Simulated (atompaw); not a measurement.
# PBE PAW (atompaw) dataset for Md, scalar-relativistic all-electron reference.

atompaw 4.2.0.5 input, output lines left out:

```
Md 101
GGA-PBE scalarrelativistic loggrid 2001 logderivrange -4 5 226
7 7 6 5 0 0
7 0 1.5
7 1 0
6 2 0.5
5 3 13
0 0 0
c
c
c
c
c
c
v
c
c
c
c
v
v
c
c
c
v
c
v
3
3.00 2.40 2.90 2.00
y
3.4
n
n
y
3.9
n
y
2.6
n
custom rrkj vanderbiltortho besselshape
4 -0.5 troulliermartins
3.00
3.00
2.65
3.00
3.00
3.00
1.15
1.15
```

All-electron outer shells of the reference configuration (PBE, scalar-relativistic, ld1.x):

```csv
shell,level (eV),outermost node (bohr),outermost maximum (bohr)
5d,-141.67,0.37,0.67
6s,-62.17,0.65,1.12
6p,-25.42,0.75,1.38
5f,-5.55,0.36,0.81
7s,-4.25,1.47,3.15
7p,-0.98,1.97,5.07
6d,-0.55,0.89,2.45
```

Does this generation succeed?

No. atompaw 4.2.0.5 stopped with "atompaw: The overlap operator has at least one negative eigenvalue!": the overlap operator built from these waves and projectors is not positive definite.

The atompaw run behind this lasted 60 s of wall time on one thread (processor not recorded).
